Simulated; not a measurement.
An input meant for Cd₇S₇, a nanocrystal cut from zinc blende CdS (bare) (charge 0, singlet).

```yaml
crystal:
  periodic: [false, false, false]
  atoms:
    - {symbol: Cd, position_ang: [-3.442881, 1.104609, 0.344540]}
    - {symbol: Cd, position_ang: [1.043468, -3.454644, 0.133019]}
    - {symbol: Cd, position_ang: [-1.839791, -1.800214, -0.918364]}
    - {symbol: Cd, position_ang: [0.815644, -0.810432, 1.926380]}
    - {symbol: Cd, position_ang: [1.806876, 1.835310, -0.914658]}
    - {symbol: Cd, position_ang: [-1.087439, 3.444787, 0.366368]}
    - {symbol: Cd, position_ang: [3.446938, -1.059691, 0.117365]}
    - {symbol: S, position_ang: [-4.018706, -0.814017, -0.920648]}
    - {symbol: S, position_ang: [-3.105518, 3.109001, 1.568208]}
    - {symbol: S, position_ang: [-0.595109, -3.865043, -1.440064]}
    - {symbol: S, position_ang: [2.597901, -2.599946, 1.869566]}
    - {symbol: S, position_ang: [0.847085, 4.024943, -0.872685]}
    - {symbol: S, position_ang: [3.850182, 0.568771, -1.468028]}
    - {symbol: S, position_ang: [-0.318670, 0.316566, 0.208992]}
basis:
  gaussian: {orbitals: def2-TZVPD, fitting: {mean_field: def2-universal-jkfit}, nuclear_model: gaussian}
hamiltonian: {xc: {name: HF}}
correlation: {method: mp2, frozen_orbitals: {Cd: 0}}
scf: {omitted_lower_state_checks: [starts]}
output: {forces: true}
```

```sh
$ dft run in.yaml --threads 2 --pin off --events-out ev --progress --plain --max-ram 32768MiB --backend cuda --devices 0, --max-vram 18GiB
```

(1) Predict how the program answers.

## Answers

(1) The input was rejected before any iteration. Frozen orbitals are typed for one element alone, and the program wants a count for each (the count typed has to fit that element's core, too).
```
Functional definition: HF
Error: "frozen_orbitals" has no count for S
```

Time and hardware: the run behind this (14 atoms in its input) lasted 6 s of wall time on one NVIDIA H100 GPU, with 2 threads of AMD EPYC 7R13. The host and GPU were shared with other jobs. The program was a development build.
